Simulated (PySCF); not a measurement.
Excitations are Tamm–Dancoff values on a coarser integration grid. The basis has no diffuse functions, so Rydberg states are missing or too high.

Z-matrix (Å, degrees):
```
Si
C 1 1.7389
H 2 1.0804 1 136.46
H 1 1.4974 2 130.11 3 32.63
Si 2 1.8171 3 132.30 1 152.44
C 1 1.8236 4 125.70 2 -141.57
H 6 1.0891 1 121.80 4 13.07
H 6 1.0896 7 110.56 1 137.79
```
Charge 0, multiplicity 1.

Problem. Give the S1 oscillator strength, total energy, S1 excitation (TDA), LUMO, brightest of the four lowest singlets (TDA), dipole moment, S1–T1 gap (TDA) and HOMO at the level B3LYP-D3(BJ)/def2-TZVP // PBE0-D4/def2-TZVP (PySCF 2.14.0).

Solution. 
```json
{
  "S1 oscillator strength": "0.036",
  "total_energy": "-657.6243 Ha",
  "S1 excitation (TDA)": "3.17 eV",
  "LUMO": "-1.98 eV",
  "brightest of the four lowest singlets (TDA)": "4.49 eV",
  "dipole_moment": "1.82 D",
  "S1–T1 gap (TDA)": "0.91 eV",
  "HOMO": "-5.86 eV"
}
```
